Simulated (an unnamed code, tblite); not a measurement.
Cost and result up the ladder for trans-[FeCl2(acac)2]- (C₁₀H₁₄Cl₂FeO₄⁻) (31 atoms). Charge -1, multiplicity 6. Geometry: PBE-D4/def2-SVP.

| atom | x (Å) | y (Å) | z (Å) |
| --- | --- | --- | --- |
| Fe1 | -0.0315 | -0.0059 | 0.0278 |
| Cl2 | 1.6327 | 0.9414 | -1.3190 |
| Cl3 | -1.6886 | -0.9671 | 1.3647 |
| O4 | 1.2775 | -1.4856 | 0.6661 |
| C5 | 1.2106 | -2.7158 | 0.3665 |
| C6 | 2.0845 | -3.6355 | 1.2070 |
| C7 | 0.4100 | -3.2833 | -0.6567 |
| C8 | -0.4237 | -2.5401 | -1.5301 |
| C9 | -1.2039 | -3.2825 | -2.6053 |
| O10 | -0.5951 | -1.2840 | -1.5093 |
| H11 | 2.0495 | -4.6927 | 0.8800 |
| H12 | 3.1324 | -3.2726 | 1.1769 |
| H13 | 1.7532 | -3.5684 | 2.2642 |
| H14 | 0.4603 | -4.3721 | -0.8007 |
| H15 | -0.9891 | -4.3683 | -2.6319 |
| H16 | -0.9783 | -2.8357 | -3.5953 |
| H17 | -2.2880 | -3.1282 | -2.4245 |
| O18 | -1.3327 | 1.4807 | -0.6126 |
| C19 | -1.2242 | 2.7173 | -0.3534 |
| C20 | -2.0632 | 3.6388 | -1.2261 |
| C21 | -0.4040 | 3.2883 | 0.6520 |
| C22 | 0.4044 | 2.5415 | 1.5455 |
| C23 | 1.2163 | 3.2849 | 2.5956 |
| O24 | 0.5306 | 1.2797 | 1.5580 |
| H25 | -2.0031 | 4.7025 | -0.9250 |
| H26 | -1.7188 | 3.5364 | -2.2764 |
| H27 | -3.1207 | 3.3046 | -1.2023 |
| H28 | -0.4148 | 4.3819 | 0.7627 |
| H29 | 1.0227 | 4.3750 | 2.6084 |
| H30 | 2.2939 | 3.1077 | 2.3967 |
| H31 | 1.0010 | 2.8570 | 3.5961 |

The unnamed code on 8 threads of Arm Neoverse V2 on a shared host; xTB runs through tblite. Times are rough, summed over both states, and most runs start from the orbitals of an earlier one. PBE0-D4/def2-TZVP serves as the yardstick here, not as an exact answer. The other state is a quartet at its own geometry.

The xTB rows come from tblite. Single mean-field runs in def2-TZVP are fitted with def2-universal-jkfit. The order of the spin states hangs on the level: the doublet lies 0.67 eV below the sextet at LDA (SPW92)/def2-TZVP, but 0.47 eV above it at r2SCAN-D4/def2-TZVP. The name describes the sextet; other states may take another shape.

Run but left out: HF/STO-3G, HF/def2-SVP, MP2/def2-SVP (quartet: ⟨S²⟩ 4.13 to 4.63, where a pure state has 3.75).

xTB has no spin-polarisation term.

```csv
level,functions,wall time,quartet − sextet (eV),difference from PBE0-D4/def2-TZVP (eV)
GFN2-xTB,97,–,-1.85,-2.67
GFN1-xTB,111,–,-1.61,-2.43
LDA (SPW92)/def2-TZVP,637,28 s,0.05,-0.77
PBE-D4/def2-TZVP (with forces),637,62 s,0.28,-0.54
r2SCAN-D4/def2-TZVP (with forces),637,2 min,0.71,-0.11
PBE0-D4/def2-TZVP,637,3.6 min,0.82,0.00
```
